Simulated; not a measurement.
All-electron atom: the radon ion Rn2+ in [Hg] 6p4. Calculated with a radial shooting solver on a logarithmic mesh with Libxc functionals: Dirac Kohn-Sham, PBE, spin-unpolarised, spherical densities, finite nucleus; open shells are shared between the two j in proportion to 2j + 1; Fermi nuclear charge, rms radius 5.6915 fm.

Unscreened Slater integrals over Kohn-Sham orbitals (hartree). Large and small components are both included.

| integral | value |
|---|---|
| F0(6p3/2,6p3/2) | 0.38849 |
| F2(6p3/2,6p3/2) | 0.21279 |
| F0(6p3/2,6p1/2) | 0.40859 |
| G2(6p3/2,6p1/2) | 0.21522 |
| F0(6p3/2,6s1/2) | 0.43008 |
| G1(6p3/2,6s1/2) | 0.25694 |
| F0(6p3/2,5d5/2) | 0.47643 |
| F2(6p3/2,5d5/2) | 0.15209 |
| G1(6p3/2,5d5/2) | 0.049399 |
| G3(6p3/2,5d5/2) | 0.045201 |
| F0(6p1/2,6p1/2) | 0.43372 |
| F0(6p1/2,6s1/2) | 0.46137 |
| G1(6p1/2,6s1/2) | 0.31287 |
| F0(6p1/2,5d5/2) | 0.52405 |
| G3(6p1/2,5d5/2) | 0.067948 |
| F0(6s1/2,6s1/2) | 0.49698 |
| F0(6s1/2,5d5/2) | 0.58506 |
| G2(6s1/2,5d5/2) | 0.11573 |
| F0(5d5/2,5d5/2) | 0.82768 |
| F2(5d5/2,5d5/2) | 0.43698 |
| F4(5d5/2,5d5/2) | 0.29485 |

The run behind this took 0.24 s (wall time) on one thread (processor not recorded).
